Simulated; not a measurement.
The mean radii <r> (bohr) of the occupied orbitals of an atom or ion are listed with their occupations. Method: scalar-relativistic Kohn-Sham, BLYP, spin-polarised, spherical densities, finite nucleus; Fermi nuclear charge, rms radius of each element as measured or else 0.836 A^(1/3) + 0.57 fm; computed with a radial shooting solver on a logarithmic mesh with Libxc functionals.

orbital  occ.      <r>
1s up       1  0.01366
1s down     1  0.01366
2s up       1  0.05733
2s down     1  0.05733
2p up       3  0.05340
2p down     3  0.05340
3s up       1   0.1479
3s down     1   0.1479
3p up       3   0.1521
3p down     3   0.1521
3d up       5   0.1383
3d down     5   0.1383
4s up       1   0.3203
4s down     1   0.3203
4p up       3   0.3450
4p down     3   0.3450
4d up       5   0.3580
4d down     5   0.3580
4f up       7   0.3546
4f down     7   0.3545
5s up       1   0.6672
5s down     1   0.6665
5p up       3   0.7508
5p down     3   0.7498
5d up       5   0.8806
5d down     5   0.8793
6s up       1    1.445
6s down     1    1.448
6p up       3    1.743
6p down     3    1.748
5f up       2    1.341
7s up       1    3.174

Name the element and its charge. Open shells, if any, are filled with parallel spins first.

Answer. Z = 92, uranium, charge +3: U3+ in [Rn] 5f2 7s1. The 1s radius gives Z: for a bare nucleus <r> = (2 gamma + 1)/(2Z) with gamma = sqrt(1 - (Z/c)^2), 0.01349 bohr for Z = 92, and screening makes it slightly larger (0.01366 here). The occupations add up to 89, and the charge is Z minus that.

Timing: the calculation behind this needed 0.33 s of wall time on one thread (processor not recorded).
